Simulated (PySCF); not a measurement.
This PySCF input asks for the NMR shieldings of SMILES C=N[SiH2]P([SiH2]C=C)[SiH3], C$_{3}$H$_{12}$NPSi$_{3}$; the geometry comes from GFN2-xTB.

```python
import basis_set_exchange as bse
import numpy as np
from pyscf import gto, dft
from pyscf.prop import nmr

atoms = """
C    -3.922846    0.787493   -0.644589
C    -2.731216    1.042798   -1.159819
Si   -1.183426    1.438504   -0.168319
P     0.420990    0.089170   -0.928468
Si   -0.261934   -1.898541   -0.193411
Si    2.010423    0.630400    0.539730
N     3.019267   -0.754854    0.597994
C     4.141516   -1.043803    0.132504
H    -4.781534    0.547987   -1.253933
H    -4.094932    0.812578    0.419069
H    -2.613425    1.001647   -2.236618
H    -0.728008    2.808791   -0.431777
H    -1.447008    1.296912    1.270366
H    -0.461789   -1.941478    1.257200
H    -1.538493   -2.163900   -0.860190
H     0.743150   -2.878276   -0.597890
H     1.551656    0.724204    1.924687
H     2.553930    1.914543    0.083647
H     4.530884   -2.048912    0.276241
H     4.787647   -0.354585   -0.416119
"""
names = dict.fromkeys(["C", "Si", "P", "N", "H"], "pcSseg-1")
basis = {el: gto.basis.parse(bse.get_basis(n, elements=[el], fmt="nwchem")) for el, n in names.items()}
mol = gto.M(atom=atoms, basis=basis, charge=0, verbose=0)
mf = dft.RKS(mol, xc="PBE0")
mf.grids.level = 2
mf.grids.alignment = dft.numint.BLKSIZE   # the property module wants whole blocks of grid points
mf.conv_tol = 1e-9
mf.kernel()

calc = nmr.RKS(mf)   # GIAO
C = mf.mo_coeff
Co = C[:, mf.mo_occ > 0]
resp = mf.gen_response(singlet=True, hermi=2)
def vind(x):   # induced exchange potential for any number of trial vectors
    d = np.einsum("pi,xij,qj->xpq", C, 2 * x.reshape(-1, C.shape[1], Co.shape[1]), Co, optimize=True)
    return np.einsum("xpq,pi,qj->xij", resp(d - d.transpose(0, 2, 1)), C, Co, optimize=True).ravel()
mo1, _ = nmr.rhf.solve_mo1(calc, with_cphf=vind)
sigma = calc.kernel(mo1)
for i, s in enumerate(sigma):   # ppm
    print("%2d %-2s %9.2f" % (i, mol.atom_pure_symbol(i), np.trace(s) / 3))
```

Problem. What does it print?

Solution. 
```
 0 C      42.46
 1 C      47.12
 2 Si    395.61
 3 P     666.44
 4 Si    429.20
 5 Si    383.12
 6 N    -145.91
 7 C      12.66
 8 H      25.22
 9 H      25.44
10 H      25.41
11 H      26.94
12 H      27.10
13 H      27.49
14 H      27.68
15 H      27.64
16 H      26.20
17 H      26.28
18 H      23.08
19 H      22.98
```

These numbers come from an equivalent density-fitted implementation of the same equations, which agrees with the script to about 0.01 ppm for H and up to a few tenths of a ppm for heavy atoms, so last digits may differ.

Size and cost of the density-fitted run: 224 basis functions, 52 s wall time on 1 thread of an Arm Neoverse V2, shared host; peak memory 1.1 GiB.
